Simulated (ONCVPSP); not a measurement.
Pt (Z = 78): excitation energies, all-electron against ONCV

* Element: platinum
* Generator: ONCVPSP 4.0.1
* Type: optimised norm-conserving Vanderbilt (ONCV)
* Functional: PBEsol
* Relativity: scalar-relativistic
* Frozen core: [Kr] 4d10 4f14
* Valence charge: 18
* Reference configuration: 5s2 5p6 5d9 6s0.75 6p0.25
* Partial waves: 5s+6s: rc 1.70 bohr, ncon 4, nbas 8, qcut 7.4 1/bohr, 2 projectors; 5p+6p: rc 1.75 bohr, ncon 3, nbas 8, qcut 6.1 1/bohr, 2 projectors; 5d: rc 2.15 bohr, ncon 5, nbas 10, qcut 7.9 1/bohr, 1 projector
* Local potential: polynomial inside 1.10 bohr (lpopt 5, dvloc0 3 Ha)
* Core correction: polynomial model core, fcfact 0.3

Energies are relative to the spin-unpolarised reference configuration 5s2 5p6 5d9 6s0.75 6p0.25; without spin polarisation the order of configurations can differ from experiment. Not all tests gave a result: 1 of 4 tests not solved or not reliable.

```json
{"valence configuration": "5s2 5p6 5d9 6s1 6p0", "charge": "0", "ΔE all-electron (eV)": "-1.240", "error AE − PS (meV)": "+0.4"}
{"valence configuration": "5s2 5p6 5d9 6s0 6p0", "charge": "+1", "ΔE all-electron (eV)": "7.986", "error AE − PS (meV)": "-4.6"}
{"valence configuration": "5s2 5p6 5d9.5 6s0.5 6p0", "charge": "0", "ΔE all-electron (eV)": "-1.358", "error AE − PS (meV)": "-1.8"}
```

The ONCVPSP run behind this took 5.7 s (wall time) on one thread (processor not recorded).
